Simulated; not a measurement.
Results of a calculation; reference values are marked as such.
Species: Yb III. Configuration: [Xe] 4f13 6p1 (not the ground configuration).

Code: a radial shooting solver on a logarithmic mesh with Libxc functionals. Model: Dirac Kohn-Sham, HCTH/407, spin-unpolarised, spherical densities, point nucleus; open shells fill j = l - 1/2 first.

Energy parts (eV):
part                      energy
total                 -383225.70
kinetic                425780.81
electron-nucleus      -950019.18
Hartree                149244.24
exchange-correlation    -8231.58

Orbitals (lengths in bohr, moments of r in powers of bohr; <r^-3> diverges for s and p1/2; r(max) is where P^2 peaks; r(90%) holds 90 % of the orbital's charge):
[
 {"orbital": "1s1/2", "occ.": "2", "eigenvalue (eV)": "-61178.60", "r(90%)": "0.0357", "<r^-3>": "-", "<r^4>": "7.563e-07", "r(max)": "0.01237"},
 {"orbital": "2s1/2", "occ.": "2", "eigenvalue (eV)": "-10389.86", "r(90%)": "0.129", "<r^-3>": "-", "<r^4>": "0.0001156", "r(max)": "0.07077"},
 {"orbital": "2p1/2", "occ.": "2", "eigenvalue (eV)": "-9913.829", "r(90%)": "0.114", "<r^-3>": "-", "<r^4>": "0.00007034", "r(max)": "0.05296"},
 {"orbital": "2p3/2", "occ.": "4", "eigenvalue (eV)": "-8866.853", "r(90%)": "0.124", "<r^-3>": "13470", "<r^4>": "0.00009801", "r(max)": "0.05938"},
 {"orbital": "3s1/2", "occ.": "2", "eigenvalue (eV)": "-2363.788", "r(90%)": "0.318", "<r^-3>": "-", "<r^4>": "0.004340", "r(max)": "0.1997"},
 {"orbital": "3p1/2", "occ.": "2", "eigenvalue (eV)": "-2153.486", "r(90%)": "0.310", "<r^-3>": "-", "<r^4>": "0.003868", "r(max)": "0.1874"},
 {"orbital": "3p3/2", "occ.": "4", "eigenvalue (eV)": "-1931.041", "r(90%)": "0.329", "<r^-3>": "2978", "<r^4>": "0.004951", "r(max)": "0.2007"},
 {"orbital": "3d3/2", "occ.": "4", "eigenvalue (eV)": "-1573.012", "r(90%)": "0.301", "<r^-3>": "510.7", "<r^4>": "0.003430", "r(max)": "0.1579"},
 {"orbital": "3d5/2", "occ.": "6", "eigenvalue (eV)": "-1524.315", "r(90%)": "0.307", "<r^-3>": "442.5", "<r^4>": "0.003700", "r(max)": "0.1616"},
 {"orbital": "4s1/2", "occ.": "2", "eigenvalue (eV)": "-486.5240", "r(90%)": "0.701", "<r^-3>": "-", "<r^4>": "0.1048", "r(max)": "0.4553"},
 {"orbital": "4p1/2", "occ.": "2", "eigenvalue (eV)": "-401.2852", "r(90%)": "0.721", "<r^-3>": "-", "<r^4>": "0.1166", "r(max)": "0.4565"},
 {"orbital": "4p3/2", "occ.": "4", "eigenvalue (eV)": "-350.7322", "r(90%)": "0.767", "<r^-3>": "676.9", "<r^4>": "0.1499", "r(max)": "0.4849"},
 {"orbital": "4d3/2", "occ.": "4", "eigenvalue (eV)": "-210.3820", "r(90%)": "0.829", "<r^-3>": "100.1", "<r^4>": "0.2033", "r(max)": "0.4851"},
 {"orbital": "4d5/2", "occ.": "6", "eigenvalue (eV)": "-201.1344", "r(90%)": "0.846", "<r^-3>": "85.05", "<r^4>": "0.2206", "r(max)": "0.4942"},
 {"orbital": "4f5/2", "occ.": "6", "eigenvalue (eV)": "-29.7607", "r(90%)": "1.23", "<r^-3>": "13.53", "<r^4>": "1.265", "r(max)": "0.4765"},
 {"orbital": "4f7/2", "occ.": "7", "eigenvalue (eV)": "-28.3441", "r(90%)": "1.26", "<r^-3>": "12.90", "<r^4>": "1.394", "r(max)": "0.4818"},
 {"orbital": "5s1/2", "occ.": "2", "eigenvalue (eV)": "-78.1809", "r(90%)": "1.71", "<r^-3>": "-", "<r^4>": "3.697", "r(max)": "1.062"},
 {"orbital": "5p1/2", "occ.": "2", "eigenvalue (eV)": "-54.3736", "r(90%)": "1.93", "<r^-3>": "-", "<r^4>": "6.004", "r(max)": "1.152"},
 {"orbital": "5p3/2", "occ.": "4", "eigenvalue (eV)": "-47.6734", "r(90%)": "2.08", "<r^-3>": "88.19", "<r^4>": "8.100", "r(max)": "1.236"},
 {"orbital": "5d3/2", "occ.": "0", "eigenvalue (eV)": "-18.1116", "r(90%)": "3.28", "<r^-3>": "5.952", "<r^4>": "49.04", "r(max)": "1.651"},
 {"orbital": "5d5/2", "occ.": "0", "eigenvalue (eV)": "-17.5781", "r(90%)": "3.36", "<r^-3>": "4.954", "<r^4>": "54.37", "r(max)": "1.692"},
 {"orbital": "5f5/2", "occ.": "0", "eigenvalue (eV)": "-5.2625", "r(90%)": "8.34", "<r^-3>": "0.07400", "<r^4>": "2096", "r(max)": "5.488"},
 {"orbital": "5f7/2", "occ.": "0", "eigenvalue (eV)": "-5.2553", "r(90%)": "8.35", "<r^-3>": "0.07696", "<r^4>": "2109", "r(max)": "5.495"},
 {"orbital": "6s1/2", "occ.": "0", "eigenvalue (eV)": "-17.9369", "r(90%)": "4.45", "<r^-3>": "-", "<r^4>": "167.8", "r(max)": "2.763"},
 {"orbital": "6p1/2", "occ.": "1", "eigenvalue (eV)": "-13.3223", "r(90%)": "5.36", "<r^-3>": "-", "<r^4>": "343.3", "r(max)": "3.291"},
 {"orbital": "6p3/2", "occ.": "0", "eigenvalue (eV)": "-12.5409", "r(90%)": "5.65", "<r^-3>": "10.57", "<r^4>": "424.7", "r(max)": "3.497"}
]

The highest occupied level is 6p1/2 at -13.322 eV. The configuration is held as typed, so some empty levels lie below it. Summed over all electrons, <r^2> = 47.49 bohr^2, which gives a Langevin (diamagnetic) susceptibility term of -37.6 x 10^-6 cm^3/mol.

The run behind this took 0.22 s on one thread (processor not recorded).
